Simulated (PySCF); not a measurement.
# ORD: `C1[C@@H](C)[S][GaH2-][S@@+]1C`, C₄H₁₁GaS₂

Cartesian coordinates in Å; atom numbers follow the order of the lines, from 1:
```xyz
18

C    -2.5787    0.0102    0.1805
C    -1.1669   -0.4136   -0.1916
C    -0.2531   -0.3363    1.0323
S     1.5196   -0.6208    0.6836
C     2.1602    1.0667    0.7930
Ga    1.2890   -0.7116   -1.8326
S    -0.5312    0.6196   -1.5655
H    -2.9674   -0.5977    1.0137
H    -2.6009    1.0693    0.4825
H    -3.2533   -0.1103   -0.6784
H    -1.1885   -1.4598   -0.5420
H    -0.3222    0.6566    1.5018
H    -0.5436   -1.0879    1.7835
H     3.2065    1.0357    0.4613
H     2.1130    1.4115    1.8349
H     1.5728    1.7170    0.1286
H     2.6005   -0.0141   -2.3392
H     0.9376   -2.2316   -2.0303
```

Computed, not measured: PySCF, TDDFT wB97X-D/def2-SVPD circular dichroism and optical rotation, one conformer, gas phase. Geometry: PBE0-D3(BJ)/def2-SVP.

The calculation is non-relativistic, which matters for the atoms heavier than Zn.

Stereocentres: C2 R, S4 S.

Problem. Give the optical rotatory dispersion at 633, 589.3, 546, 436, 405, 365, 355 nm.

Solution. [α] in deg dm⁻¹ (g/mL)⁻¹:
| λ (nm) | origin-invariant length gauge | modified velocity gauge | length gauge (centre of mass) | isotropic polarisability (au) |
| --- | --- | --- | --- | --- |
| 633 | -184.9 | -188.8 | -184.5 | 122.9 |
| 589.3 | -220.2 | -224.9 | -219.8 | 123.5 |
| 546 | -267.0 | -272.5 | -266.5 | 124.2 |
| 436 | -494.0 | -503.3 | -493.2 | 127.3 |
| 405 | -617.5 | -628.6 | -616.5 | 128.7 |
| 365 | -867.9 | -882.4 | -866.8 | 131.2 |
| 355 | -956.5 | -972.1 | -955.3 | 132.0 |

Problem. And for the mirror image at 589.3 nm?

Solution. +220.2 deg dm⁻¹ (g/mL)⁻¹ (origin-invariant length gauge): the same size and the opposite sign.

Problem. What is the molar rotation [Φ] = [α]·M/100 of the geometry above at 589.3 nm?

Solution. With M = 192.97 g/mol, -425.0 deg cm² dmol⁻¹ (origin-invariant length gauge).

The first excitation lies at 5.53 eV (224 nm) with R = +2.7 × 10⁻⁴⁰ esu² cm² (velocity form).

Cost: the PySCF run behind this (18 atoms in its input) needed 5.1 min of wall time on one thread of Arm Neoverse V1, with a peak memory of 1.3 GiB. The host was shared, so the time is rough.
